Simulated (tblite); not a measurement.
Species: C₅H₁₃AsBN.
Numbering: `[CH3:1][CH:2]([CH3:3])[C@@H:4]1[CH2:5][AsH:6][BH:7][NH:8]1` (hydrogens: H9, H10, H11 on C1; H12 on C2; H13, H14, H15 on C3; H16 on C4; H17, H18 on C5; H19 on As6; H20 on B7; H21 on N8)

Computed with GFN2-xTB (tblite), gas phase: L-BFGS steps from a force-field or distance-geometry start until the largest atomic force falls under 0.01 eV/Å.

Step 44: E = -649.9407 eV
```
atom  x, y, z in Å  |  force x, y, z in eV/Å
C1     -1.7979    1.3067    0.2263    0.008  -0.007   0.008
C2     -1.0267    0.0519   -0.1818    0.046  -0.015  -0.021
C3     -1.8142   -1.1848    0.2578   -0.001   0.024   0.002
C4      0.4076    0.0825    0.3940    0.008  -0.035   0.007
C5      1.2586    1.1697   -0.2727   -0.101   0.024  -0.008
As6     3.1303    0.5527   -0.5768    0.060  -0.002  -0.014
B7      2.3788   -1.2947   -0.2352   -0.045  -0.013  -0.010
N8      1.0810   -1.1943    0.2076    0.006  -0.006   0.024
H9     -1.2219    2.2107    0.0462    0.012  -0.026  -0.036
H10    -2.0475    1.2637    1.2845    0.019   0.023   0.025
H11    -2.7244    1.3754   -0.3396   -0.011   0.002   0.018
H12    -0.9416    0.0291   -1.2740   -0.002  -0.009  -0.044
H13    -1.8061   -1.2778    1.3428   -0.007  -0.014   0.002
H14    -1.4116   -2.0962   -0.1816   -0.035   0.021   0.007
H15    -2.8484   -1.0926   -0.0685    0.005  -0.001   0.017
H16     0.3329    0.2811    1.4764    0.010  -0.039  -0.005
H17     1.2196    2.1039    0.2878    0.020   0.017   0.036
H18     0.8490    1.3740   -1.2666   -0.005   0.051  -0.061
H19     3.5682    0.6822    0.8733   -0.020  -0.001   0.031
H20     2.8851   -2.3472   -0.3513   -0.023   0.026   0.035
H21     0.5205   -1.9790    0.5052    0.058  -0.021  -0.013
```

Step 45: E = -649.9419 eV
```
atom  x, y, z in Å  |  force x, y, z in eV/Å
C1     -1.7987    1.3067    0.2240    0.001  -0.006   0.025
C2     -1.0279    0.0510   -0.1824    0.041  -0.004  -0.017
C3     -1.8147   -1.1860    0.2590   -0.003   0.028   0.004
C4      0.4064    0.0826    0.3920    0.033  -0.037   0.009
C5      1.2585    1.1700   -0.2719   -0.047   0.034  -0.020
As6     3.1339    0.5531   -0.5742    0.002  -0.017  -0.030
B7      2.3787   -1.2946   -0.2334   -0.029  -0.015  -0.019
N8      1.0799   -1.1940    0.2061    0.027  -0.015   0.002
H9     -1.2264    2.2114    0.0357    0.014  -0.030  -0.047
H10    -2.0412    1.2710    1.2838    0.023   0.011   0.038
H11    -2.7303    1.3693   -0.3337   -0.010   0.008   0.002
H12    -0.9433    0.0283   -1.2746   -0.004  -0.016  -0.045
H13    -1.8039   -1.2822    1.3441    0.001  -0.003  -0.006
H14    -1.4142   -2.0972   -0.1835   -0.044   0.031   0.007
H15    -2.8503   -1.0912   -0.0626    0.010  -0.009   0.010
H16     0.3353    0.2794    1.4745   -0.010  -0.028   0.007
H17     1.2234    2.1013    0.2930    0.009   0.027   0.035
H18     0.8550    1.3813   -1.2667   -0.029   0.037  -0.051
H19     3.5667    0.6828    0.8744   -0.007   0.001   0.063
H20     2.8859   -2.3472   -0.3500   -0.031   0.035   0.039
H21     0.5184   -1.9788    0.5005    0.052  -0.031  -0.007
```

Step 46: E = -649.9430 eV
```
atom  x, y, z in Å  |  force x, y, z in eV/Å
C1     -1.7998    1.3065    0.2216   -0.008   0.010   0.024
C2     -1.0281    0.0504   -0.1832    0.021   0.007  -0.011
C3     -1.8142   -1.1867    0.2602   -0.006   0.020   0.006
C4      0.4058    0.0830    0.3908    0.042  -0.022   0.001
C5      1.2581    1.1714   -0.2712    0.016   0.036  -0.027
As6     3.1375    0.5527   -0.5713   -0.053  -0.021  -0.024
B7      2.3773   -1.2946   -0.2334    0.003  -0.009  -0.030
N8      1.0791   -1.1934    0.2059    0.031  -0.022  -0.016
H9     -1.2319    2.2121    0.0220    0.003  -0.048  -0.045
H10    -2.0341    1.2789    1.2840    0.031   0.002   0.026
H11    -2.7374    1.3618   -0.3283    0.014   0.009   0.008
H12    -0.9440    0.0274   -1.2759   -0.005  -0.020  -0.029
H13    -1.7993   -1.2875    1.3453    0.009   0.011  -0.019
H14    -1.4167   -2.0972   -0.1865   -0.047   0.033   0.008
H15    -2.8516   -1.0901   -0.0553    0.014  -0.011   0.006
H16     0.3368    0.2786    1.4733   -0.024  -0.017   0.015
H17     1.2275    2.1003    0.2985   -0.003   0.023   0.023
H18     0.8605    1.3886   -1.2675   -0.046   0.024  -0.024
H19     3.5640    0.6801    0.8786   -0.002   0.001   0.069
H20     2.8843   -2.3471   -0.3517   -0.033   0.032   0.042
H21     0.5174   -1.9784    0.4982    0.043  -0.037  -0.003
```

Step 47: E = -649.9440 eV
```
atom  x, y, z in Å  |  force x, y, z in eV/Å
C1     -1.8001    1.3063    0.2208    0.004  -0.006   0.020
C2     -1.0283    0.0495   -0.1842   -0.006   0.015  -0.002
C3     -1.8152   -1.1868    0.2613    0.000   0.015   0.002
C4      0.4058    0.0821    0.3888    0.030   0.004  -0.007
C5      1.2572    1.1728   -0.2719    0.065   0.025  -0.025
As6     3.1397    0.5520   -0.5704   -0.089  -0.007  -0.006
B7      2.3772   -1.2943   -0.2330    0.026   0.009  -0.034
N8      1.0793   -1.1938    0.2051    0.028  -0.014  -0.033
H9     -1.2339    2.2105    0.0130    0.011  -0.027  -0.045
H10    -2.0285    1.2849    1.2848    0.038  -0.009   0.021
H11    -2.7408    1.3587   -0.3236    0.009   0.005   0.001
H12    -0.9458    0.0259   -1.2777   -0.006  -0.020  -0.006
H13    -1.7985   -1.2912    1.3458    0.017   0.026  -0.011
H14    -1.4207   -2.0970   -0.1873   -0.035   0.016  -0.003
H15    -2.8530   -1.0895   -0.0510    0.002  -0.003  -0.002
H16     0.3381    0.2766    1.4715   -0.032  -0.007   0.017
H17     1.2314    2.0989    0.3035   -0.015   0.011   0.003
H18     0.8635    1.3962   -1.2692   -0.056   0.010   0.011
H19     3.5608    0.6804    0.8818    0.000  -0.002   0.057
H20     2.8845   -2.3454   -0.3494   -0.019   0.002   0.037
H21     0.5185   -1.9797    0.4954    0.025  -0.044   0.005
```

**Question.** Estimate the geometry and energy of step 48. (The exact step hangs on the optimiser's Hessian estimate; all steps are aligned on step 47, rigid shifts and turns removed.)

**Answer.** E = -649.9449 eV, largest force 0.082 eV/Å
```
atom  x, y, z in Å  |  force x, y, z in eV/Å
C1     -1.8015    1.3059    0.2191    0.002   0.012  -0.001
C2     -1.0278    0.0496   -0.1852   -0.020   0.014   0.002
C3     -1.8140   -1.1864    0.2625   -0.003   0.003   0.000
C4      0.4066    0.0828    0.3882    0.009   0.022  -0.015
C5      1.2579    1.1755   -0.2717    0.069   0.005  -0.010
As6     3.1406    0.5510   -0.5674   -0.079   0.013   0.016
B7      2.3758   -1.2942   -0.2348    0.044   0.015  -0.036
N8      1.0791   -1.1935    0.2045    0.005  -0.009  -0.032
H9     -1.2395    2.2103   -0.0024   -0.004  -0.039  -0.029
H10    -2.0205    1.2919    1.2859    0.044  -0.011  -0.010
H11    -2.7477    1.3509   -0.3188    0.041   0.003   0.024
H12    -0.9455    0.0246   -1.2794   -0.009  -0.016   0.018
H13    -1.7921   -1.2955    1.3465    0.021   0.037  -0.014
H14    -1.4237   -2.0958   -0.1907   -0.025   0.004  -0.006
H15    -2.8535   -1.0884   -0.0438   -0.001   0.004  -0.003
H16     0.3380    0.2760    1.4714   -0.029  -0.001   0.005
H17     1.2344    2.0994    0.3083   -0.021  -0.002  -0.017
H18     0.8664    1.4027   -1.2700   -0.055  -0.001   0.047
H19     3.5583    0.6759    0.8888   -0.008  -0.004   0.026
H20     2.8805   -2.3452   -0.3518   -0.002  -0.021   0.032
H21     0.5192   -1.9803    0.4947    0.020  -0.030   0.003
```

The energy changes by -0.0009 eV. The first-order estimate −F·Δx gives -0.0013 eV and the mean of the old and new forces, exact on a quadratic surface, -0.0009 eV. The step makes an angle of 77° with the force vector and moves no atom by more than 0.016 Å.

The cost below is that of the whole relaxation. Hardware: an Arm Neoverse V2 with one thread, no GPU (shared host). Cost: 0.74 s of wall time.
